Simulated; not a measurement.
Neutral copernicium inside a hard spherical wall (all orbitals vanish at R), configuration held at [Rn] 5f14 6d10 7s2 and not refilled when levels cross. Method: scalar-relativistic Kohn-Sham, r2SCAN, spin-polarised, spherical densities, finite nucleus; meta-GGA in the generalised Kohn-Sham scheme; Fermi nuclear charge, rms radius 6.07 fm (estimated from 0.836 A^(1/3) + 0.57 fm); computed with a radial shooting solver on a logarithmic mesh with Libxc functionals. Eigenvalues in eV for spin up, with the zero of energy where the potential of the charges vanishes at infinity; a dash marks a level that is unbound or too diffuse for the functional's potential to be trusted. A positive occupied level is held by the wall or, in an anion where self-interaction has pushed it up, behind a barrier. The pressure on the wall is -dE/dV.

| R (bohr) | E (hartree) | kinetic (hartree) | e(5f) | e(6p) | e(7s) | e(6d) | e(7p, empty) | e(7d, empty) | pressure (GPa) |
|---|---|---|---|---|---|---|---|---|---|
| free | -46915.1857 | 62086.928 | -73.625 | -62.590 | -9.613 | -8.407 | - | - | 0 |
| 20 | -46915.1857 | 62086.928 | -73.625 | -62.590 | -9.613 | -8.407 | - | - | < 0.0001 |
| 10 | -46915.1857 | 62086.929 | -73.623 | -62.588 | -9.612 | -8.406 | -0.240 | 3.729 | 0.000571 |
| 8 | -46915.1853 | 62086.934 | -73.599 | -62.564 | -9.592 | -8.384 | 0.071 | 5.785 | 0.0248 |
| 4 | -46914.8408 | 62089.239 | -68.475 | -57.818 | -4.673 | -4.063 | 11.167 | 32.366 | 89.3 |
| 3.5 | -46914.3308 | 62092.023 | -64.027 | -53.891 | 0.319 | -0.241 | 20.033 | 47.853 | 302 |
| 3 | -46912.9542 | 62098.821 | -55.671 | -46.769 | 11.236 | 7.339 | 38.126 | 75.972 | 1150 |
| 2 | -46894.2783 | 62179.067 | -4.459 | -1.430 | 111.44 | 65.333 | 180.83 | 259.65 | 31200 |
| 1.5 | -46828.1124 | 62431.767 | 84.223 | 103.08 | 361.01 | 203.83 | 490.54 | 614.60 | 285000 |

Timing: 9 timed runs behind this needed 0.31 to 0.35 s of wall time each (median 0.32 s), on one thread (processor not recorded).
